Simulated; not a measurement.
Consider the cleavage of the B–In bond: `C[B]([InH2])CF` + HCl → `CB(Cl)CF` + `[InH3]`.

Isolated molecules relaxed with PBE0-D4/def2-TZVP; ΔE leaves out vibrations. CCSD(T)/CBS adds triple-zeta CCSD(T) − MP2 to the extrapolated MP2 energy (def2 sets, frozen cores). This one scheme is used for every species. DFT in def2-TZVPP. def2 core potentials past Kr. For In outer-core shells are correlated without core-valence functions, which leaves a few kJ/mol of doubt a bond. One conformer a species, not always the lowest.

(1) Is it downhill or uphill in electronic energy at CCSD(T)/CBS, and by how much? (An estimate is asked.)

(2) What do these levels give: B97M-V, revPBE, r2SCAN, PBE0, r2SCANh, SCS-MP2/def2-QZVPP? (Best estimate.)

(3) What do rigid-rotor, harmonic-oscillator terms from PBE0-D4/def2-TZVP frequencies (298.15 K, 1 bar) make of the CCSD(T)/CBS value? (An estimate is asked.)

Largest T1 diagnostic among the species: 0.014.

## Answers

(1) The calculation gave: Downhill: ΔE = -23.2 kcal/mol.

(2) Computed: B97M-V -28.4, revPBE -23.9, r2SCAN -25.6, PBE0 -25.1, r2SCANh -25.9, SCS-MP2/def2-QZVPP -24.4 kcal/mol.

(3) The program gave: ΔZPE = +0.1 kcal/mol, ΔH = -23.7 kcal/mol, ΔS = 2 J/(mol·K), ΔG = -23.8 kcal/mol. Modes under 50 cm⁻¹ make the entropy rough.

From PBE to PBE0 (25 % exact exchange), in def2-TZVPP and without D4, ΔE moves by −1.1 kcal/mol. In def2-TZVPP, CCSD(T) changes the Hartree–Fock value by +5.3 kcal/mol (the triples alone add +0.2 kcal/mol) and MP2 changes it by +4.8 kcal/mol.

Wall-clock times of runs on species here (2 to 12 atoms): PBE0-D4/def2-TZVPP single point (4 runs), 0.2 to 3.5 s each; PBE0-D4/def2-TZVP vibrational analysis (4 runs), 1.5 s to 3.6 min each. They ran on 2 to 4 threads of Intel Xeon Platinum 8175M or Intel Xeon Platinum 8488C (where recorded). Some hosts were shared, and the program was a development build.
